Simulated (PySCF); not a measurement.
## Small edits and their spectra

Starting compound: `C=CCN([SiH3])C1=CC1`, C6H11NSi.

¹H NMR (400 MHz, computed): δ 6.14 (m, 1H), 5.50 (m, 1H), 5.43 (m, 1H), 5.14 (t, 1H), 4.95 (s, 3H), 3.80 (d, 2H), 1.46 (m, 2H). ¹³C{¹H} NMR (computed): δ 141.0 (CH), 130.9 (C), 125.3 (CH2), 70.7 (CH), 58.1 (CH2), 12.8 (CH2).

Computational details: GIAO PBE0/pcSseg-1 shieldings, coordinates at the GFN2-xTB level, in PySCF 2.14.0 with density-fitted response routines (fast rotation and ring inversion assumed for equivalent nuclei, one conformer, non-relativistic Hamiltonian, no solvent).

Shifts are taken against calculated references (same method and geometry level): ¹H (31.72 ppm), ¹³C (186.93 ppm) vs TMS. Where no couplings were computed, multiplicities follow the n + 1 count of equivalent neighbours, and m marks all less simple cases (inequivalent or close neighbours, rings, F or P nearby). Shifts are as computed. Against solution values, carbons near 30 ppm lie about +3 ppm off and those near 130 ppm about +5 ppm. Of 1211 compounds with measured shifts, 218 miss one by over three times the rms of a fit or turn the order of signals round; such compounds aren't used in these exercises.

Product 1. ¹H NMR (400 MHz, computed): δ 6.13 (br s, 1H), 5.95 (br s, 1H), 5.71 (s, 2H), 5.11 (t, 1H), 4.85 (s, 2H), 1.52 (m, 2H). ¹³C{¹H} NMR (computed): δ 152.9 (C), 132.8 (CH2), 129.2 (C), 69.2 (CH), 64.7 (CH2), 12.2 (CH2).

Product 2. ¹H NMR (400 MHz, computed): δ 7.17 (m, 1H), 6.12 (m, 1H), 5.48 (m, 2H), 5.13 (t, 1H), 4.59 (m, 2H), 1.55 (m, 2H). ¹³C{¹H} NMR (computed): δ 157.1 (CH), 129.5 (CH), 128.9 (C), 67.9 (CH), 63.8 (CH2), 12.0 (CH2).

Product 3. ¹H NMR (400 MHz, computed): δ 6.61 (m, 1H), 6.26 (m, 1H), 6.06 (m, 1H), 5.37 (t, 1H), 5.20 (d, 2H), 4.83 (s, 3H), 1.52 (m, 2H). ¹³C{¹H} NMR (computed): δ 144.3 (CH2), 142.4 (CH), 133.0 (C), 74.1 (CH), 13.2 (CH2).

Question: Each product comes from one edit: ring closed by a new Si-C bond (`C1=C[SiH2]N(C2=CC2)C1`); ring closed by a new Si-C bond (`C=C1CN(C2=CC2)[SiH2]1`); C replaced by Si (`C=C[SiH2]N([SiH3])C1=CC1`). Which is which?

Answer: 
- Product 1: ring closed by a new Si-C bond, C=C1CN(C2=CC2)[SiH2]1. δC 69.2: β carbon of an enol-ether or enamine type C=C; the O or N lone pair pushes π density onto this β carbon and shields it. δC 64.7: allylic sp3 CH2 bonded to N; the inductive effect lowers its shielding.
- Product 2: ring closed by a new Si-C bond, C1=C[SiH2]N(C2=CC2)C1. δC 67.9: β carbon of an enol-ether or enamine type C=C; the O or N lone pair pushes π density onto this β carbon and shields it. δC 63.8: allylic sp3 CH2 bonded to N; deshielded by the electronegative neighbour.
- Product 3: C replaced by Si, C=C[SiH2]N([SiH3])C1=CC1. δC 133.0: alkene carbon bearing nitrogen; an sp2 carbon of a C=C bond. δC 74.1: β carbon of an enol-ether or enamine type C=C; the O or N lone pair pushes π density onto this β carbon and shields it.

Cost: 4 timed runs behind this (PBE0/pcSseg-1 NMR shielding; inputs of 17 to 19 atoms) took 33 to 65 s of wall time each, on one thread of Arm Neoverse V1 or Intel Xeon 6975P-C. The hosts were shared, so the times are rough.
